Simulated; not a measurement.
The numbers below are computed, except where a source is named.
Initial-state core-level shifts of neutral berkelium when its valence configuration changes from [Rn] 5f9 7s2. Level of theory: scalar-relativistic Kohn-Sham, r2SCAN, spin-polarised, spherical densities, finite nucleus; open shells are filled with parallel spins first (spin-orbit coupling, left out, can overturn this in heavy ions); meta-GGA in the generalised Kohn-Sham scheme; Fermi nuclear charge, rms radius 5.82 fm (estimated from 0.836 A^(1/3) + 0.57 fm) (a radial shooting solver on a logarithmic mesh with Libxc functionals). Shifts are changes of the shell-averaged eigenvalues in eV (positive: less bound); the change of the density at the nucleus, which sets a Mossbauer isomer shift, is in e/bohr^3, on a base of 1.054e+07.

valence                   3s       3p       3d       4d  density at nucleus
5f8.5 6d0.5 7s2       -2.564   -2.564   -2.561   -2.557                 +87
5f8.5 7s2 7p0.5       -3.841   -3.841   -3.840   -3.838                +114
5f7.5 6d0.5 7s2 7p1  -10.738  -10.739  -10.732  -10.699                +339
5f7 6d2 7s2          -10.641  -10.644  -10.627  -10.571                +360
5f9 6d1 7s1           +0.666   +0.666   +0.669   +0.673                -183
5f8.5 6d1 7s1 7p0.5   -2.698   -2.699   -2.694   -2.690                -110
5f8 7s2 7p1           -7.906   -7.907   -7.904   -7.890                +241
5f8.5 6d0.5 7s1 7p1   -3.853   -3.854   -3.850   -3.848                -103
5f7.5 6d1.5 7s2       -7.872   -7.874   -7.862   -7.831                +267

Cost: 10 timed runs behind this took 0.42 to 0.6 s of wall time each (median 0.44 s), on one thread (processor not recorded).
